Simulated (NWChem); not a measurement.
System: CHClFNOSi; SMILES F[Si@@]1(Cl)N=CO1

Here is an NWChem input.

```
start job
memory heap 200 mb stack 900 mb global 1100 mb
geometry units angstroms noautoz
  F      1.859982    -0.151278     0.007373
  Si     0.282697     0.046384     0.055138
  Cl    -0.595502    -1.784842     0.037102
  N     -0.366207     1.303601     1.111567
  C     -0.673424     1.857842    -0.008163
  O     -0.301507     1.135574    -1.142790
  H     -1.184053     2.804311    -0.185548
end
basis spherical
  * library def2-tzvpp
end
dft
  xc xtpss03 ctpss03
  iterations 150
  semidirect filesize 400000000
  mulliken
end
task dft energy
```

Structure relaxed at the B3LYP/6-31G* (spherical d) level.

**Question.** Give the results of this calculation. (TPSS/def2-TZVPP.) Quantities: basis functions; energy (Ha); highest occupied level (eV); orbital gap (eV); dipole (D).

**Answer.** 
```
Item                           Result
---------------------------  --------
number of basis functions         222
energy (Ha)                  -1018.57
highest occupied level (eV)     -7.19
orbital gap (eV)                 5.19
dipole (D)                       1.07
```
